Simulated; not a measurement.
Reactions of `[CH3][GeH2][CH2]Cl`.

Computed with an electronic-structure code on PBE0-D4/def2-TZVP structures; ΔE is electronic, products minus reactants. CCSD(T)/CBS adds triple-zeta CCSD(T) − MP2 to the extrapolated MP2 energy (def2 sets, frozen cores). This one scheme is used for every species. Functionals use def2-TZVPP. B3LYP here is the variant with VWN-RPA as its local correlation; programs differ in this. Elements past krypton have def2 core potentials. For Br, Ga, Ge, In, Se outer-core shells are correlated without core-valence functions, which leaves a few kJ/mol of doubt a bond. Scalar relativity is left out up to krypton. Each species was taken in one conformer, which may not be the lowest.

| reaction | B3LYP-D4 (kJ/mol) |
| --- | --- |
| `[CH3][GeH2][CH2]Cl` + `[BH2][GaH][CH3]` → `[BH2][GaH][GeH2][CH3]` + `CCCl` | -39 |
| `[CH3][GeH2][CH2]Cl` + HBr → `ClCBr` + `[CH3][GeH3]` | 46 |
| `[CH3][GeH2][CH2]Cl` + `BO` → `B[O][GeH2][CH3]` + `CCl` | -51 |
| `[CH3][GeH2][CH2]Cl` + `[BH2][GeH2][F]` → `Cl[CH2][GeH3]` + `C[BH][GeH2][F]` | -23 |
| `[CH3][GeH2][CH2]Cl` + `O=[C](O)[GeH3]` → `[CH3][GeH2][C](=O)O` + `Cl[CH2][GeH3]` | 0 |
| `[CH3][GeH2][CH2]Cl` + `NC[SeH]` → `CNC[SeH]` + `Cl[CH2][GeH3]` | 56 |
| `[CH3][GeH2][CH2]Cl` + `[CH3][InH][SH]` → `[CH3][GeH2][SH]` + `[CH3][InH][CH2]Cl` | 61 |
| `[CH3][GeH2][CH2]Cl` + `O=CO` → `[CH3][GeH2][O]C=O` + `CCl` | -64 |
| `[CH3][GeH2][CH2]Cl` + `C[SiH2]O` → `C[SiH2][O][GeH2][CH3]` + `CCl` | -67 |
| `[CH3][GeH2][CH2]Cl` + `N=C[NH][AlH][F]` → `N=[CH][GeH2][CH2]Cl` + `C[NH][AlH][F]` | 90 |

(1) Give the CCSD(T)/CBS values in the same order. (Estimate.)

Largest T1 diagnostic: 0.016, for `O=CO`.

## Answers

(1) The calculation gave: -31, 52, -46, -18, 0, 61, 61, -60, -61, 87 kJ/mol.

Wall-clock times of runs on species here (2 to 15 atoms): PBE0-D4/def2-TZVPP single point (27 runs), 0.5 to 7.5 s each on 2 to 4 threads, plus one NVIDIA H100 GPU for one of the runs; PBE0-D4/def2-TZVP vibrational analysis (19 runs), 3.5 s to 3.5 min each on 2 to 4 threads, plus one NVIDIA H100 GPU for one of the runs. They ran on various AMD EPYC, Arm Neoverse and Intel Xeon processors (where recorded). Some hosts and some GPUs were shared, and the program was a development build.
